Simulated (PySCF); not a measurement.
Structure from 2D NMR

Compound of formula C₄H₁₂FNSi₂. Correlations simulated from computed shifts and the bond graph:

HSQC (one-bond C–H):
```
  δH    δC
2.52  36.3
1.84  44.7
1.57  44.7
1.38  30.4
```

COSY cross peaks (H two or three bonds apart, from the bond graph; peaks can be absent where the dihedral angle is near 90°):
```
  δH    δH
6.19  4.69
6.19  4.58
6.19  1.84
6.19  1.57
4.69  4.58
1.84  1.57
```

HMBC (two and three bonds, from the bond graph):
```
  δH                δC
6.19        57.1, 44.7
4.69  57.1, 44.7, 30.4
4.58  57.1, 44.7, 30.4
2.52              57.1
1.84        57.1, 30.4
1.57        57.1, 30.4
1.38        57.1, 44.7
```

Carbons without hydrogens: δ 57.1.

Theory: GIAO PBE0/pcSseg-1 shieldings, structure optimised with GFN2-xTB, in PySCF 2.14 (one computed conformer, isolated molecule, no relativistic terms, one averaged value for each set of equivalent atoms).

Referencing at the same level of theory: 1H (σ = 31.72 ppm), 13C (σ = 186.93 ppm) vs TMS.

Exchangeable hydrogens are left out of these lists.

Task: Assemble the structure.

Result: SMILES CN[C@@]1(C)C[Si@H](F)[SiH2]1.

Mapped SMILES: `[CH3:1][NH:2][C@@:3]1([CH3:4])[CH2:5][Si@H:6]([F:7])[SiH2:8]1` (H(Xn): hydrogen on atom n). Ha(C5), Ha(Si8) are cis to F7 on the ring; Hb(C5), Hb(Si8) are trans to F7 on the ring.

δC 57.1 is C3, a fully substituted sp3 carbon bonded to N and Si. δC 44.7 is C5, an sp3 CH2 bonded to Si (δH 1.84, 1.57). δC 36.3 is C1, a methyl carbon bonded to N (δH 2.52). δC 30.4 is C4, a methyl carbon (δH 1.38). HMBC from δH 6.19 reaches the proton-free carbon C3. HMBC from δH 4.69 reaches the proton-free carbon C3. HMBC from δH 4.58 reaches the proton-free carbon C3. HMBC from δH 2.52 reaches the proton-free carbon C3. COSY links 6.19–4.69, 6.19–4.58, 6.19–1.84, 6.19–1.57, 4.69–4.58, 1.84–1.57.

This is the structure that produced the data.

The OH or NH signal is concentration- and solvent-dependent in practice; the value given is the gas-phase one. Shifts are as computed. Against solution values, carbons near 30 ppm lie about +3 ppm off and those near 130 ppm about +5 ppm. Of 1309 compounds with measured shifts, 239 miss one by over three times the rms of a fit or turn the order of signals round; such compounds aren't used in these exercises.

The PBE0/pcSseg-1 NMR shielding run behind this (20 atoms in its input) took 54 s on one thread of Arm Neoverse V1, with a peak memory of 0.98 GiB. The host was shared, so the time is rough.
